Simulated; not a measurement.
All-electron atom: Rg in [Rn] 5f14 6d10 7s1 (a chosen configuration; the ground configuration is not known). Method: scalar-relativistic Kohn-Sham, LDA (Slater exchange, Perdew-Wang correlation), spin-polarised, spherical densities, point nucleus; open shells are filled with parallel spins first (spin-orbit coupling, left out, can overturn this in heavy ions); computed with a radial shooting solver on a logarithmic mesh with Libxc functionals.

Normalised radial functions P(r) = r R(r), r in bohr:

```
   r/bohr * 5f up, o 6p down (the largest magnitude, 1.29, reaches the edge; | marks zero, & curves that meet)
 0.001036                             &
  0.00145                             &
 0.002013                             &
 0.002817                             *o
 0.003941                             *o
 0.005471                             *o
 0.007656                             * o
  0.01063                             *  o
  0.01487                             *   o
  0.02081                             *    o
  0.02889                             *   o
  0.04043                             |*o
  0.05612                          o  |  *
  0.07853                       o     |     *
   0.1099                         o   |          *
   0.1526                             |   o          *
   0.2135                             |        o   *
   0.2987                            o|*
   0.4147             *   o           |
   0.5803  *                      o   |
   0.8056     *                       |              o
    1.127                *            |                      o
    1.577                        *    |              o
     2.19                            *|    o
    3.064                             *o
    4.288                             &
    5.952                             &
    8.329                             &
    11.56                             &
    16.18                             &
```

5f up: eigenvalue -63.183 eV, 1 radial node at r = 0.306 bohr, <r> = 0.731 bohr, 90 % of the charge inside 1.10 bohr. 6p down: eigenvalue -56.329 eV, 4 radial nodes at r = 0.0459, 0.130, 0.291, 0.625 bohr, <r> = 1.20 bohr, 90 % of the charge inside 1.71 bohr.

The calculation behind this needed 0.56 s of wall time on one thread (processor not recorded).
